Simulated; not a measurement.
Start from `CC1BN1` and change one atom or group to get `OC1BN1`.

PBE0-D4/def2-TZVP geometries, multiplicity 1. Each molecule was computed in one conformer, which needn't be the lowest.

| property | `CC1BN1` |
| --- | --- |
| size of the dipole moment (ωB97M-V/def2-TZVPP) / D | 1.07 |
| HOMO–LUMO gap (PBE/def2-TZVPP) / eV | 5.45 |
| ideal-gas entropy at 298 K and 1 bar (rigid rotor, harmonic PBE0-D4/def2-TZVP) / J/(mol·K) | 287 |
| LUMO energy (B3LYP/def2-TZVPP) / eV | -0.05 |
| HOMO energy (PBE0/def2-TZVPP) / eV | -7.50 |
| LUMO energy (ωB97M-V/def2-TZVPP) / eV | 2.01 |

**Question.** What does the change do to each property? (Estimate.)

**Answer.** The calculation gave: 
```tsv
property	`OC1BN1`	shift
size of the dipole moment (ωB97M-V/def2-TZVPP) / D	2.47	1.40
HOMO–LUMO gap (PBE/def2-TZVPP) / eV	5.21	-0.24
ideal-gas entropy at 298 K and 1 bar (rigid rotor, harmonic PBE0-D4/def2-TZVP) / J/(mol·K)	278	-9
LUMO energy (B3LYP/def2-TZVPP) / eV	-0.14	-0.09
HOMO energy (PBE0/def2-TZVPP) / eV	-7.49	0.01
LUMO energy (ωB97M-V/def2-TZVPP) / eV	1.97	-0.04
```

The zero-point energy changes by -60.3 kJ/mol with -6 modes. Dipoles are sizes alone; their direction can turn.

B3LYP here is the variant with VWN-RPA as its local correlation; programs differ in this.

Positive LUMOs are unbound, so they and the gaps depend on the basis.

Wall times of runs on species here (8 to 10 atoms): PBE0-D4/def2-TZVPP single point (2 runs), 1.7 to 2.8 s each; B97M-V/def2-TZVPP single point (2 runs), 6.5 to 11 s each; PBE0-D4/def2-TZVP relaxation (2 runs), 15 to 19 s each; PBE0-D4/def2-TZVP vibrational analysis (2 runs), 66 s to 2.2 min each. They ran on 2 threads of Arm Neoverse V1 or Arm Neoverse V2. The hosts were shared, and the program was a development build.
